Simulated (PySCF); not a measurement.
Lowest empty level (eV) of eight compounds of closed-shell metals: PBE beside r2SCAN, computed with PySCF for isolated molecules in the bases named; differences from unrounded values. The eight are the first of their class met in an unordered collection, after screening for sound electronic states; none was chosen by its value. Each molecule has one DFT geometry for both levels.

```json
[
 {"molecule": "Al(F)(Br)(Me) (CH₃AlBrF), SMILES [Al]([F])([CH3])[Br]", "basis": "def2-TZVP", "r2SCAN": "-1.18"},
 {"molecule": "Mg(OMe)(SeH) (CH₄MgOSe), SMILES [SeH][Mg][O]C", "basis": "def2-TZVP", "r2SCAN": "-1.64"},
 {"molecule": "Al(Me)2(OH)(OH2) (C2H9AlO2), SMILES O.[CH3][Al]([CH3])[OH] (of its parts, which are bonded in the computed structure), neutral, multiplicity 1", "basis": "def2-TZVP", "r2SCAN": "-0.03"},
 {"molecule": "C3H8MgO, SMILES C[CH](C)[Mg][OH]", "basis": "def2-TZVP", "r2SCAN": "-1.14"},
 {"molecule": "BrH₃OSiZn, SMILES [Br][Zn][O][SiH3]", "basis": "def2-TZVP", "r2SCAN": "-2.33"},
 {"molecule": "Al(vinyl)(OH)2 (C2H5AlO2), SMILES C=[CH][Al]([OH])[OH]", "basis": "def2-TZVP", "r2SCAN": "-1.40"},
 {"molecule": "C3H8Mg, SMILES [CH2]([Mg][CH3])C", "basis": "def2-TZVP", "r2SCAN": "-0.75"},
 {"molecule": "GaH7OSi2, SMILES [OH][Ga]([SiH3])[SiH3]", "basis": "def2-TZVP", "r2SCAN": "-2.44"}
]
```

Question: Estimate the PBE values and say how PBE differs from r2SCAN over the set. (An estimate is asked for; the answer gives what the named calculation found.)

Answer: 
| molecule | PBE | difference |
|---|---|---|
| Al(F)(Br)(Me) (CH₃AlBrF), SMILES [Al]([F])([CH3])[Br] | -1.53 | -0.35 |
| Mg(OMe)(SeH) (CH₄MgOSe), SMILES [SeH][Mg][O]C | -2.08 | -0.44 |
| Al(Me)2(OH)(OH2) (C2H9AlO2), SMILES O.[CH3][Al]([CH3])[OH] (of its parts, which are bonded in the computed structure), neutral, multiplicity 1 | -0.71 | -0.69 |
| C3H8MgO, SMILES C[CH](C)[Mg][OH] | -1.55 | -0.41 |
| BrH₃OSiZn, SMILES [Br][Zn][O][SiH3] | -2.61 | -0.28 |
| Al(vinyl)(OH)2 (C2H5AlO2), SMILES C=[CH][Al]([OH])[OH] | -1.62 | -0.22 |
| C3H8Mg, SMILES [CH2]([Mg][CH3])C | -1.18 | -0.42 |
| GaH7OSi2, SMILES [OH][Ga]([SiH3])[SiH3] | -2.57 | -0.13 |
PBE lies below r2SCAN in 8 and above it in 0 of the eight; the mean signed difference is -0.37 and the largest -0.69 eV.
